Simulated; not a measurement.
All-electron atom: Tl2+ in [Xe] 4f14 5d10 6s1. Calculated with a radial shooting solver on a logarithmic mesh with Libxc functionals: non-relativistic Kohn-Sham, r2SCAN, spin-polarised, spherical densities, point nucleus; open shells are filled with parallel spins first (spin-orbit coupling, left out, can overturn this in heavy ions); meta-GGA in the generalised Kohn-Sham scheme; relativity is left out, which matters for an element this heavy.

Unscreened Slater integrals over Kohn-Sham orbitals (hartree). They are taken over the spin-up orbitals.

F0(6s,6s): 0.35535
F0(6s,5d): 0.42708
G2(6s,5d): 0.067524
F0(6s,5p): 0.44086
G1(6s,5p): 0.028384
F0(6s,5s): 0.44426
G0(6s,5s): 0.018639
F0(5d,5d): 0.67378
F2(5d,5d): 0.35096
F4(5d,5d): 0.23356
F0(5d,5p): 0.74750
F2(5d,5p): 0.38221
G1(5d,5p): 0.47533
G3(5d,5p): 0.29519
F0(5d,5s): 0.76708
G2(5d,5s): 0.35079
F0(5p,5p): 0.85405
F2(5p,5p): 0.46155
F0(5p,5s): 0.88475
G1(5p,5s): 0.61338
F0(5s,5s): 0.91964

The calculation behind this took 0.27 s of wall time on one thread (processor not recorded).
